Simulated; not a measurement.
Reactions of `[SiH3][S][SnH3]`.

Isolated molecules relaxed with PBE0-D4/def2-TZVP; ΔE leaves out vibrations. CCSD(T)/CBS adds triple-zeta CCSD(T) − MP2 to the extrapolated MP2 energy (def2 sets, frozen cores). This one scheme is used for every species. Functionals use def2-TZVPP. B3LYP here is the variant with VWN-RPA as its local correlation; programs differ in this. Elements past krypton have def2 core potentials. For Ge, In, Sn outer-core shells are correlated without core-valence functions, which leaves a few kJ/mol of doubt a bond. Scalar relativity is left out up to krypton. Each species was taken in one conformer, which may not be the lowest.

```csv
reaction,MP2/CBS(def2) (kcal/mol),CCSD/CBS(def2) (kcal/mol),B3LYP-D4 (kcal/mol),HF/CBS(def2) (kcal/mol)
`[SiH3][S][SnH3]` + `CC=N` → `C/C=N\[SiH3]` + `[SH][SnH3]`,9.1,8.3,6.5,5.5
`[SiH3][S][SnH3]` + `C1C[SiH2]1` → `[SnH3][CH]1C[SiH2]1` + `[SiH3]S`,17.7,17.9,19.0,20.4
`[SiH3][S][SnH3]` + `CC[O][GeH]([F])[F]` → `[F][GeH]([F])[O][SiH3]` + `CC[S][SnH3]`,-18.2,-17.3,-16.4,-18.2
`[SiH3][S][SnH3]` + `C=CCS` → `C=CCS[SiH3]` + `[SH][SnH3]`,0.9,1.1,0.1,1.6
`[SiH3][S][SnH3]` + NH₃ → `[NH2][SnH3]` + `[SiH3]S`,21.0,19.4,19.1,17.9
`[SiH3][S][SnH3]` + `[OH][In]([SH])[O][SiH3]` → `[SiH3][O][In]([SH])[O][SiH3]` + `[SH][SnH3]`,-7.5,-9.6,-9.4,-15.4
`[SiH3][S][SnH3]` + `[OH][GeH2][F]` → `[F][GeH2][O][SiH3]` + `[SH][SnH3]`,-7.0,-9.0,-9.1,-14.6
`[SiH3][S][SnH3]` + `FC[SiH3]` → `F[CH]([SiH3])[SnH3]` + `[SiH3]S`,24.0,23.1,22.6,26.1
`[SiH3][S][SnH3]` + `NCF` → `FC[NH][SnH3]` + `[SiH3]S`,19.4,18.4,18.2,18.8
`[SiH3][S][SnH3]` + `NB(O)Cl` → `NB(Cl)O[SiH3]` + `[SH][SnH3]`,-2.8,-4.7,-5.2,-9.5
```

(1) Give the CCSD(T)/CBS values in the same order. (An estimate is asked.)

Largest T1 diagnostic: 0.016, for `[OH][In]([SH])[O][SiH3]`.

Answers

(1) The calculation gave: 8.7, 17.7, -17.1, 0.9, 19.7, -8.6, -8.0, 22.7, 18.3, -3.8 kcal/mol.

Wall times of runs on species here (4 to 13 atoms): PBE0-D4/def2-TZVPP single point (24 runs), 0.46 to 17 s each on 2 to 4 threads, plus one NVIDIA H100 GPU for 2 of the runs; PBE0-D4/def2-TZVP vibrational analysis (19 runs), 7.5 s to 6.5 min each on 2 to 4 threads, plus one NVIDIA H100 GPU for one of the runs. They ran on various AMD EPYC, Arm Neoverse and Intel Xeon processors (where recorded). Some hosts and some GPUs were shared, so the times are rough. The program was a development build.
